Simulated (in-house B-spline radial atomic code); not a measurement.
# RPA and G0W0 on CAM-B3LYP: Lr IV (Lr3+)

Configuration [Rn] 5f14, mean-field start CAM-B3LYP. Computed with an all-electron radial atomic-structure program (B-spline basis): all electrons, scalar-relativistic (spin-free one-electron X2C), finite nucleus, each spin shell either full or empty, empty states to l = 9 with an (l + 1/2)⁻⁴ tail; G0W0 by contour deformation at full frequency.

Without the two-electron picture change, the correlation of inner shells comes somewhat too large for so heavy an element.

Command:
```bash
python run_gw.py task.json out
```
Settings (radii: box in bohr, nucleus in fm):
```
Z                        103
electrons                100
configuration            [Rn] 5f14
hamiltonian              x2c
method                   camb3lyp
lmax                     9
rms_radius               5.94651
spin_polarised           False
box_radius               14.14
intervals                67
```

Cost of the run: 5.2 s on 1 thread of Intel(R) Xeon(R) 6975P-C, on a shared host.

Energies (hartree):

```tsv
term	value
mean-field total	-37555.08608
Hartree-Fock functional on these orbitals	-37542.08421
direct second order	-11.089
second-order exchange	2.6616
SOSEX correction	2.4963
```

Question: What is the RPA correlation energy, and what remains with SOSEX?

Answer: RPA gives -9.6643 hartree (-2.63 eV per electron); RPA + SOSEX gives -7.1679, and the second-order doubles -8.4278 hartree (no singles). RPA lacks exchange-type terms and so overcorrelates at short range.

Quasi-particle levels (eV):

```
level  occupied  mean field  Σx - vxc     Σc  QP weight     G0W0
   5f       yes      -41.24     -6.06      ?          ?        ?
   6p       yes      -59.37     -4.17  -0.45      0.896   -63.98
   7s        no     -23.536      3.10  -1.38      0.982  -21.813
```

G0W0 = mean field + (Σx - vxc) + Σc, with Σc (partial-wave tail included) taken at the quasi-particle energy. Only the outer levels were computed. Levels of low weight are left out.

Question: Where does G0W0 put 5f?

Answer: At -46.17 eV, with Σc = 1.14 eV and a quasi-particle weight of 0.931. The tabulated removal energy is 43.6 ± 0.4 eV (NIST, semi-empirical); the calculation leaves out spin-orbit coupling, Breit and QED terms, and what these don't explain is the method's own error.
